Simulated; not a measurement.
Co2(CO)6(mu-HCCCl) (C₈HClCo₂O₆). Charge 0, multiplicity 3. Geometry PBE-D4/def2-SVP, that of the neutral singlet; atoms count from 1.

| atom | x (Å) | y (Å) | z (Å) |
| --- | --- | --- | --- |
| Co1 | 1.023 | -0.543 | -0.437 |
| C2 | 2.702 | -0.259 | -0.921 |
| O3 | 3.799 | -0.063 | -1.231 |
| C4 | 0.363 | -1.279 | -1.943 |
| O5 | -0.061 | -1.731 | -2.919 |
| C6 | 1.244 | -1.912 | 0.724 |
| O7 | 1.392 | -2.771 | 1.482 |
| Co8 | -1.070 | 0.410 | 0.469 |
| C9 | -1.908 | 1.838 | 1.094 |
| O10 | -2.444 | 2.777 | 1.505 |
| C11 | -2.202 | -0.096 | -0.838 |
| O12 | -2.921 | -0.402 | -1.690 |
| C13 | -1.342 | -0.750 | 1.830 |
| O14 | -1.500 | -1.483 | 2.709 |
| C15 | 0.779 | 0.994 | 0.752 |
| H16 | 1.339 | 1.433 | 1.586 |
| C17 | 0.360 | 1.281 | -0.515 |
| Cl18 | 0.446 | 2.556 | -1.655 |

Single mean-field runs in def2-TZVP are fitted with def2-universal-jkfit. At PBE0-D4/def2-TZVP a singlet of charge 0 lies 1.31 eV below the triplet at the same geometry.

(1) Estimate the Mulliken populations from the PBE0/def2-TZVP orbitals of the program.

(2) Where does the spin sit?

(3) And the Mayer bond orders between heavy atoms (over 0.3)?

Answers

(1) 
```json
{"atom": "Co1", "charge (e)": "0.17", "spin (α − β)": "1.01", "d electrons": "7.70"}
{"atom": "C2", "charge (e)": "0.02", "spin (α − β)": "0.07", "d electrons": "–"}
{"atom": "O3", "charge (e)": "-0.07", "spin (α − β)": "-0.03", "d electrons": "–"}
{"atom": "C4", "charge (e)": "0.01", "spin (α − β)": "0.00", "d electrons": "–"}
{"atom": "O5", "charge (e)": "-0.06", "spin (α − β)": "-0.01", "d electrons": "–"}
{"atom": "C6", "charge (e)": "0.01", "spin (α − β)": "0.00", "d electrons": "–"}
{"atom": "O7", "charge (e)": "-0.06", "spin (α − β)": "-0.01", "d electrons": "–"}
{"atom": "Co8", "charge (e)": "0.17", "spin (α − β)": "1.01", "d electrons": "7.70"}
{"atom": "C9", "charge (e)": "0.02", "spin (α − β)": "0.07", "d electrons": "–"}
{"atom": "O10", "charge (e)": "-0.07", "spin (α − β)": "-0.03", "d electrons": "–"}
{"atom": "C11", "charge (e)": "0.01", "spin (α − β)": "0.00", "d electrons": "–"}
{"atom": "O12", "charge (e)": "-0.06", "spin (α − β)": "-0.01", "d electrons": "–"}
{"atom": "C13", "charge (e)": "0.01", "spin (α − β)": "0.00", "d electrons": "–"}
{"atom": "O14", "charge (e)": "-0.06", "spin (α − β)": "-0.01", "d electrons": "–"}
{"atom": "C15", "charge (e)": "-0.09", "spin (α − β)": "-0.03", "d electrons": "–"}
{"atom": "H16", "charge (e)": "0.15", "spin (α − β)": "-0.01", "d electrons": "–"}
{"atom": "C17", "charge (e)": "-0.05", "spin (α − β)": "-0.02", "d electrons": "–"}
{"atom": "Cl18", "charge (e)": "-0.06", "spin (α − β)": "-0.01", "d electrons": "–"}
```
Mulliken values depend strongly on the basis.

(2) Summed by element: Co 2.02, C 0.09, O -0.09, H -0.01, Cl -0.01, of 2 unpaired in all. Largest on single atoms: Co1 1.01, Co8 1.01, C2 0.07.

(3) Co1–C2 0.86 (1.77 Å); Co1–C4 0.85 (1.80 Å); Co1–C6 0.85 (1.81 Å); Co1–C15 0.61 (1.96 Å); Co1–C17 0.67 (1.94 Å); Co8–C9 0.86 (1.77 Å); Co8–C11 0.84 (1.80 Å); Co8–C13 0.85 (1.81 Å); Co8–C15 0.60 (1.96 Å); Co8–C17 0.67 (1.94 Å); C2–O3 2.32 (1.16 Å); C4–O5 2.31 (1.16 Å); C6–O7 2.32 (1.16 Å); C9–O10 2.32 (1.16 Å); C11–O12 2.32 (1.16 Å); C13–O14 2.31 (1.16 Å); C15–C17 1.35 (1.37 Å); C17–Cl18 1.07 (1.71 Å).
